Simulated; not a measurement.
Question: Fm V, 96 electrons, occupied as [Rn] 5f10 (the NIST ground configuration). All-electron calculation, scalar-relativistic Kohn-Sham, BLYP, spin-polarised, spherical densities, point nucleus; open shells are filled with parallel spins first (spin-orbit coupling, left out, can overturn this in heavy ions). Program: a radial shooting solver on a logarithmic mesh with Libxc functionals. Some entries of the table are withheld. Estimate them.

orbital,occ.,eigenvalue (hartree),r(max) (bohr)
1s down,1,-5257.129,0.006887
1s up,1,-5257.129,0.006887
2s up,1,-1017.232,0.04214
2s down,1,-1017.231,0.04214
2p up,3,-815.6595,0.03708
2p down,3,-815.6587,0.03708
3s up,1,-264.7729,0.1201
3s down,1,-264.7501,0.1201
3p up,3,-209.9573,0.1253
3p down,3,-209.9329,0.1253
3d up,5,-168.9061,0.1029
3d down,5,-168.8868,0.1029
4s up,1,-71.89809,0.2665
4s down,1,-71.88341,0.2665
4p up,3,-54.08475,0.2895
4p down,3,-54.07268,0.2895
4d up,5,-38.44858,0.2919
4d down,5,-38.43500,0.2919
4f up,7,-22.63861,0.2495
4f down,7,-22.61686,0.2496
5s up,1,-17.91089,0.5423
5s down,1,-17.84302,0.5418
5p up,3,-12.20397,0.6083
5p down,3,-12.11801,0.6075
5d up,5,-6.84037,(1)
5d down,5,-6.74290,(2)
6s up,1,-3.90297,1.125
6s down,1,-3.82452,1.128
6p up,3,(3),1.353
6p down,3,(4),1.361
5f up,7,(5),0.8136
5f down,3,(6),0.8134

Answer: 
(1) 5d up r(max) (bohr): 0.6775
(2) 5d down r(max) (bohr): 0.6764
(3) 6p up eigenvalue (hartree): -2.50091
(4) 6p down eigenvalue (hartree): -2.44643
(5) 5f up eigenvalue (hartree): -1.92595
(6) 5f down eigenvalue (hartree): -1.83336

Time and hardware: the run behind this took 0.5 s on one thread (processor not recorded).
